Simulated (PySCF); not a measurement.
Isomers of C5H10O2Si2, mass 158.022 u with the commonest isotopes. The calculation used PBE0/pcSseg-1 in PySCF (dipole) on a GFN2-xTB geometry, gas phase. One conformer each, none proved a minimum here; rigid rotors.

**Question.** Order these by rotational constant B, largest first.
A. `[O:1]=[C:2]([OH:3])[C:4]1=[C:5]([CH2:6][SiH3:7])[CH2:8][SiH2:9]1` with O1–C2–O3–H 0°, O1–C2–C4–C5 6°, C4–C5–C6–Si7 -86°
B. `[CH2:1]=[C:2]([CH3:3])[Si@@H:4]1[CH2:5][SiH2:6][C:7](=[O:8])[O:9]1` with C1–C2–Si4–C5 103°
C. `[O:1]=[C:2]=[C:3]([CH:4]=[O:5])[C@H:6]([SiH3:7])[CH2:8][SiH3:9]` with C2–C3–C4–O5 -179°, C2–C3–C6–Si7 99°, C3–C6–C8–Si9 -168°
D. `[CH2:1]=[C:2]1[SiH2:3][O:4][SiH2:5][CH:6]=[CH:7][C@H:8]1[OH:9]` with C7–C8–O9–H 171°, C1–C2–Si3–O4 161°, C2–Si3–O4–Si5 -27°, Si3–O4–Si5–C6 3°, O4–Si5–C6–C7 37°
E. `[O:1]=[CH:2][C:3]1=[C:4]([CH2:5][CH2:6][OH:7])[SiH2:8][SiH2:9]1` with O1–C2–C3–C4 -178°, C3–C4–C5–C6 -121°, C4–C5–C6–O7 179°, C5–C6–O7–H 60°

**Answer.** D (1088 MHz), A (956.0 MHz), B (789.8 MHz), C (757.1 MHz), E (739.8 MHz).

**Question.** Order these by out-of-plane moment Σ m c² = (Ia + Ib − Ic)/2, smallest first.
A. `[O:1]=[C:2]=[C:3]([CH:4]=[O:5])[C@H:6]([SiH3:7])[CH2:8][SiH3:9]` with C2–C3–C4–O5 -179°, C2–C3–C6–Si7 99°, C3–C6–C8–Si9 -168°
B. `[CH2:1]=[C:2]([CH3:3])[Si@@H:4]1[CH2:5][SiH2:6][C:7](=[O:8])[O:9]1` with C1–C2–Si4–C5 103°
C. `[O:1]=[C:2]([OH:3])[C:4]1=[C:5]([CH2:6][SiH3:7])[CH2:8][SiH2:9]1` with O1–C2–O3–H 0°, O1–C2–C4–C5 6°, C4–C5–C6–Si7 -86°
D. `[O:1]=[CH:2][C:3]1=[C:4]([CH2:5][CH2:6][OH:7])[SiH2:8][SiH2:9]1` with O1–C2–C3–C4 -178°, C3–C4–C5–C6 -121°, C4–C5–C6–O7 179°, C5–C6–O7–H 60°
E. `[CH2:1]=[C:2]1[SiH2:3][O:4][SiH2:5][CH:6]=[CH:7][C@H:8]1[OH:9]` with C7–C8–O9–H 171°, C1–C2–Si3–O4 161°, C2–Si3–O4–Si5 -27°, Si3–O4–Si5–C6 3°, O4–Si5–C6–C7 37°

**Answer.** D (22.22 u·Å²), C (43.28 u·Å²), E (46.32 u·Å²), B (57.96 u·Å²), A (114.06 u·Å²).

**Question.** Order these by rotational constant A, smallest first.
A. `[O:1]=[C:2]([OH:3])[C:4]1=[C:5]([CH2:6][SiH3:7])[CH2:8][SiH2:9]1` with O1–C2–O3–H 0°, O1–C2–C4–C5 6°, C4–C5–C6–Si7 -86°
B. `[CH2:1]=[C:2]([CH3:3])[Si@@H:4]1[CH2:5][SiH2:6][C:7](=[O:8])[O:9]1` with C1–C2–Si4–C5 103°
C. `[O:1]=[C:2]=[C:3]([CH:4]=[O:5])[C@H:6]([SiH3:7])[CH2:8][SiH3:9]` with C2–C3–C4–O5 -179°, C2–C3–C6–Si7 99°, C3–C6–C8–Si9 -168°
D. `[CH2:1]=[C:2]1[SiH2:3][O:4][SiH2:5][CH:6]=[CH:7][C@H:8]1[OH:9]` with C7–C8–O9–H 171°, C1–C2–Si3–O4 161°, C2–Si3–O4–Si5 -27°, Si3–O4–Si5–C6 3°, O4–Si5–C6–C7 37°
E. `[O:1]=[CH:2][C:3]1=[C:4]([CH2:5][CH2:6][OH:7])[SiH2:8][SiH2:9]1` with O1–C2–C3–C4 -178°, C3–C4–C5–C6 -121°, C4–C5–C6–O7 179°, C5–C6–O7–H 60°

**Answer.** C (1330 MHz), A (1400 MHz), E (1540 MHz), D (1638 MHz), B (2089 MHz).

```json
{"SMILES": "O=C(O)C1=C(C[SiH3])C[SiH2]1", "point group": "C1", "Ia (u·Å²)": "361.01", "Ib (u·Å²)": "528.63", "Ic (u·Å²)": "803.07", "κ": "-0.15", "μa (D)": "0.09", "μb (D)": "1.54", "μc (D)": "0.12"}
{"SMILES": "C=C1[SiH2]O[SiH2]C=C[C@H]1O", "point group": "C1", "Ia (u·Å²)": "308.54", "Ib (u·Å²)": "464.54", "Ic (u·Å²)": "680.43", "κ": "-0.23", "μa (D)": "0.91", "μb (D)": "0.55", "μc (D)": "0.15"}
{"SMILES": "O=CC1=C(CCO)[SiH2][SiH2]1", "point group": "C1", "Ia (u·Å²)": "328.11", "Ib (u·Å²)": "683.12", "Ic (u·Å²)": "966.80", "κ": "-0.57", "μa (D)": "2.03", "μb (D)": "2.72", "μc (D)": "1.40"}
{"SMILES": "O=C=C(C=O)[C@H]([SiH3])C[SiH3]", "point group": "C1", "Ia (u·Å²)": "379.97", "Ib (u·Å²)": "667.54", "Ic (u·Å²)": "819.40", "κ": "-0.61", "μa (D)": "0.51", "μb (D)": "1.74", "μc (D)": "0.55"}
{"SMILES": "C=C(C)[Si@@H]1C[SiH2]C(=O)O1", "point group": "C1", "Ia (u·Å²)": "241.96", "Ib (u·Å²)": "639.86", "Ic (u·Å²)": "765.89", "κ": "-0.82", "μa (D)": "2.88", "μb (D)": "3.84", "μc (D)": "0.59"}
```

Run times: 5 timed runs behind this (PBE0/pcSseg-1 NMR shielding; inputs of 19 atoms) took 51 s to 2.1 min of wall time each (median 96 s), on one thread of various Arm Neoverse and Intel Xeon processors. The hosts were shared with other jobs.
